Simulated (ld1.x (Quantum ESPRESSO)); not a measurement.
## Ta (Z = 73): ultrasoft pseudisation with PW91, scalar-relativistic reference atom.

- Element: tantalum
- Generator: ld1.x (Quantum ESPRESSO) 7.5
- Type: ultrasoft
- Functional: PW91
- Relativity: scalar-relativistic
- Frozen core: [Kr] 4d10 4f14
- Valence charge: 13
- Reference configuration: 5s2 5p6 5d3.5 6s1.5 6p0
- Partial waves: 5s (bound): rcut 1.40, rcutus 1.85 bohr; 6s (bound): rcut 1.40, rcutus 1.85 bohr; 5p (bound): rcut 1.70, rcutus 1.75 bohr; 6p (bound, empty): rcut 1.70, rcutus 1.75 bohr; 5d (bound): rcut 1.25, rcutus 1.65 bohr; 5d channel at 0.35 Ry: rcut 1.25, rcutus 1.65 bohr; 5f channel at -0.1 Ry: rcut 1.30, rcutus 1.45 bohr; 5f channel at 0.4 Ry: rcut 1.30, rcutus 1.45 bohr
- Local potential: all-electron potential smoothed inside 1.45 bohr (lloc = -1)
- Core correction: a·sin(br)/r model core inside 1.20 bohr
- Augmentation charge: built from norm-conserving waves at rcut, not smoothed further

All-electron outer shells of the reference configuration (PW91, scalar-relativistic, ld1.x):

```csv
shell,level (eV),outermost node (bohr),outermost maximum (bohr)
4d,-221.33,0.22,0.46
5s,-72.17,0.54,0.98
5p,-38.62,0.58,1.13
4f,-23.86,–,0.44
6s,-5.24,1.32,2.78
5d,-3.13,0.65,1.60
6p,-1.34,1.60,3.94
```

What the tests gave:

```json
{"Configuration tests": "test run stopped at test 2 of 7 (negative rho)", "Lowest eigenvalue of the overlap operator": "0.03 (s channel)"}
```

A Bessel basis up to 400 Ry misses an occupied level by 1.17 Ry, so cutoffs and ghosts were not judged. The potential misses its own reference levels by up to 0.8 eV.

Generation and tests took about 3.8 s on one core of a shared server CPU.
